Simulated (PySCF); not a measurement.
A species of formula C5H15GeN has this rotational fingerprint, computed with PBE0-D3(BJ)/def2-SVP geometry optimisation, gas phase in PySCF:

```
Rotational constants : A = 2846, B = 761.7, C = 621.2 MHz
Dipole components    : |μa| = 0.37 D, |μb| = 0.33 D, |μc| = 0.25 D
Inertial defect      : -27.58 u·Å²
κ                    : -0.87
```

Task: Which candidate fits, each taken in the one conformer that was computed?
A. `[CH3:1][CH2:2][CH2:3][CH2:4][N:5]([CH3:6])[GeH3:7]` with C1–C2–C3–C4 179°, C2–C3–C4–N5 174°, C3–C4–N5–C6 -172°
B. `[CH3:1][NH:2][GeH2:3][C:4]([CH3:5])([CH3:6])[CH3:7]` with C1–N2–Ge3–C4 165°
C. `[CH3:1][CH:2]([CH3:3])[GeH2:4][N:5]([CH3:6])[CH3:7]` with C1–C2–Ge4–N5 -53°, C2–Ge4–N5–C6 -58°

Result: A. It is CCCC[N](C)[GeH3], an asymmetric top, point group C1. The candidates at the same level (rigid rotor, commonest isotopes):

| SMILES | A (MHz) | B (MHz) | C (MHz) | μa (D) | μb (D) | μc (D) | Δ (u·Å²) | point group | rotor |
| --- | --- | --- | --- | --- | --- | --- | --- | --- | --- |
| C[NH][GeH2][C](C)(C)C | 3084 | 1115 | 1023 | 0.08 | 0.41 | 0.61 | -123.27 | C1 | near-prolate asymmetric top |
| CCCC[N](C)[GeH3] | 2846 | 761.7 | 621.2 | 0.37 | 0.33 | 0.25 | -27.58 | C1 | asymmetric top |
| C[CH](C)[GeH2][N](C)C | 3020 | 1127 | 981.6 | 0.16 | 0.39 | 0.29 | -101.02 | C1 | asymmetric top |

`C[CH](C)[GeH2][N](C)C` has C 58 % too high; `C[NH][GeH2][C](C)(C)C` has C 65 % too high. No structure here is proved a minimum.

Run times: 3 timed runs behind this (PBE0-D3(BJ)/def2-SVP geometry optimisation; inputs of 22 atoms) needed 2.7 to 4.5 min of wall time each, on one thread of Arm Neoverse N1 or Arm Neoverse V1. The hosts were shared with other jobs.
